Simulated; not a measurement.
Total energies of trans-Ru(SnMe3)2(CO)4 (C10H18O4RuSn2) from the program at PBE0-D4/def2-TZVP, gas phase (1 Eh = 27.2114 eV = 2625.5 kJ/mol). The reference geometry is relaxed at PBE-D4/def2-SVP.

| state | geometry | energy (Eh) |
| --- | --- | --- |
| charge 0 singlet | reference | -1216.00384 |
| charge 1 doublet | reference | -1215.72878 |
| charge 1 doublet | relaxed at PBE-D4/def2-SVP | -1215.74185 |
| charge -1 doublet | reference | -1216.01620 |
| charge 0 triplet | relaxed at PBE-D4/def2-SVP | -1215.89569 |
| free Ru atom (quintet) | – | -94.79423 |
| free Sn atom (triplet) | – | -214.25870 |
| free C atom (triplet) | – | -37.80537 |
| free H atom (doublet) | – | -0.50104 |
| free O atom (triplet) | – | -75.01860 |

In the def2 sets Ru, Sn take a core potential; there is no spin–orbit coupling. Single mean-field runs in def2-TZVP are fitted with def2-universal-jkfit.

Work out the vertical ionisation energy to the doublet.

E(charge 1 doublet) − E(charge 0 singlet) = -1215.72878 − (-1216.00384) = 0.27506 Eh = 7.48 eV. For comparison, −ε of the highest occupied level is 6.19 eV at this level, 1.29 eV less.

Work out the vertical electron affinity, to the doublet.

E(charge 0 singlet) − E(charge -1 doublet) = -1216.00384 − (-1216.01620) = 0.01236 Eh = 0.34 eV. The basis lacks diffuse functions, which makes affinities too small.

Give the fundamental gap IE − EA, the Mulliken electronegativity (IE + EA)/2 and the hardness (IE − EA)/2.

From the values in Eh: IE − EA = 0.27506 − 0.01236 = 0.26270 Eh = 7.15 eV; (IE + EA)/2 = 3.91 eV; (IE − EA)/2 = 3.57 eV. The HOMO–LUMO gap of the same run is 4.52 eV, 2.63 eV smaller than the fundamental gap.

How much does the charge 1 doublet relax, and what is the adiabatic ionisation energy?

Relaxation: -1215.72878 − (-1215.74185) = 0.01307 Eh = 0.36 eV. Adiabatic ionisation energy: 0.26199 Eh = 7.13 eV, without zero-point energy. 

Which of the charge 0 states is lowest, and how far above it are the others?

The singlet. triplet: -1215.89569 − (-1216.00384) = 0.10815 Eh = 283.9 kJ/mol.

What is the binding energy per atom against free atoms?

Atoms: 1 × (-94.79423) + 2 × (-214.25870) + 10 × (-37.80537) + 18 × (-0.50104) + 4 × (-75.01860) = -1210.45845 Eh. Binding: -1210.45845 − (-1216.00384) = 5.54539 Eh = 150.90 eV, or 4.31 eV for each of 35 atoms (no zero-point energy, no counterpoise term).

At PBE0-D4/def2-TZVP the highest occupied level of the charge -1 doublet lies above zero (up to 1.09 eV). By energy differences its removal costs 0.34 eV (vertical, to the charge 0 singlet, at PBE0-D4/def2-TZVP); self-interaction error and the lack of diffuse functions both raise the level.

Time and hardware: 5 timed runs behind this (PBE0-D4/def2-TZVP single point; inputs of 35 atoms) took 5.5 to 16 s of wall time each (median 8 s), on one NVIDIA H100 GPU, with 2 threads of AMD EPYC 7R13. Launch command: `dft run in.yaml --threads 2 --pin off --events-out ev --progress --plain --max-ram 32768MiB --backend cuda --devices 0, --max-vram 18GiB`. The hosts and some GPUs were shared, and the program was a development build.
